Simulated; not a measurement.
Reactions of C$_{6}$H$_{12}$O$_{2}$, SMILES `CCCC(=O)OCC`.

Calculated with an electronic-structure code (gas phase, PBE0-D4/def2-TZVP geometries, no zero-point term in ΔE). CBS: MP2 limit from def2 TZ/QZ plus the TZ coupled-cluster correction, frozen cores. This one scheme is used for every species. Functionals use def2-TZVPP. B3LYP here is the variant with VWN-RPA as its local correlation; programs differ in this. def2 core potentials past Kr. For In, Te outer-core shells are correlated without core-valence functions, which leaves a few kJ/mol of doubt a bond. Each species was taken in one conformer, which may not be the lowest.

```csv
reaction,CCSD(T)/CBS(def2) (kJ/mol)
`CCCC(=O)OCC` + H₂Te → `CC[TeH]` + `CCCC(=O)O`,-35
`CCCC(=O)OCC` + CH₃OH → `CCCC(=O)OC` + `CCO`,?
`CCCC(=O)OCC` + `NBN` → `CCNBN` + `CCCC(=O)O`,0
`CCCC(=O)OCC` + H–F → `CCCF` + `CCOC=O`,?
`CCCC(=O)OCC` → `COC(=O)C(C)(C)C`,2
`CCCC(=O)OCC` + NH₃ → `CCCN` + `CCOC=O`,67
`CCCC(=O)OCC` + CH₃OH → `CCOC(=O)OC` + `CCC`,-21
`CCCC(=O)OCC` + H₂ → `CCOC(=O)CC` + CH₄,-67
`CCCC(=O)OCC` + `[F][In]([F])[SH]` → `C[S][In]([F])[F]` + `CCCC(=O)OC`,?
`CCCC(=O)OCC` + `NB(N)O` → `CNB(N)O` + `CCOC(=O)CC`,38
```

Q: Fill in the missing values. (Estimate.)

A: the program gave: `CCCC(=O)OCC` + CH₃OH → `CCCC(=O)OC` + `CCO`: +0.4 kJ/mol; `CCCC(=O)OCC` + H–F → `CCCF` + `CCOC=O`: +72.7 kJ/mol; `CCCC(=O)OCC` + `[F][In]([F])[SH]` → `C[S][In]([F])[F]` + `CCCC(=O)OC`: +28.5 kJ/mol.

Largest T1 diagnostic: 0.016, for `[F][In]([F])[SH]`.

Wall times of runs on species here (2 to 20 atoms): PBE0-D4/def2-TZVPP single point (24 runs), 0.05 to 8.5 s each on 2 to 4 threads, plus one NVIDIA H100 GPU for 6 of the runs; PBE0-D4/def2-TZVP vibrational analysis (15 runs), 0.15 s to 2.1 min each on 2 to 4 threads. They ran on various AMD EPYC, Arm Neoverse and Intel Xeon processors (where recorded). Some hosts and some GPUs were shared with other jobs. The program was a development build.
